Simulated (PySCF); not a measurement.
Correlation energy of Cm⁷⁶⁺ (curium, charge +76)

[Ar] 3d2, high-spin 3F determinant. Calculation: PySCF 2.14, in an even-tempered Gaussian basis (16 s from 27 bohr⁻², ratio 2.5; 13 p from 35 bohr⁻², ratio 2.5; 7 d from 35 bohr⁻², ratio 2.5; 4 f from 120 bohr⁻², ratio 2.7; 3 g from 180 bohr⁻², ratio 2.7); the spin-free X2C one-electron Hamiltonian (Gaussian nucleus). Frozen: [Ne]; 10 electrons correlated; the 26 highest virtual orbitals of each spin left out.

MP2 pair energies summed by pair of shells (mhartree):

```json
{"pair": "3p-3p", "energy": "-281.90", "share (%)": "57.3"}
{"pair": "3p-3d", "energy": "-111.45", "share (%)": "22.7"}
{"pair": "3s-3p", "energy": "-59.70", "share (%)": "12.1"}
{"pair": "3s-3d", "energy": "-20.95", "share (%)": "4.3"}
{"pair": "3s-3s", "energy": "-12.41", "share (%)": "2.5"}
{"pair": "3d-3d", "energy": "-5.29", "share (%)": "1.1"}
```

Total MP2 correlation energy: -491.70 mhartree.

At this charge the one-electron X2C treatment keeps the bare 1/r₁₂, with no two-electron picture change or Breit term. The effect here is smaller than on the frozen 1s shell; and a scalar Hamiltonian misses the large spin-orbit splitting of the p shells, which matters for ns² → np² pairs.

Spin-orbit coupling is strong in this species, so the high-spin LS determinant is a model state.
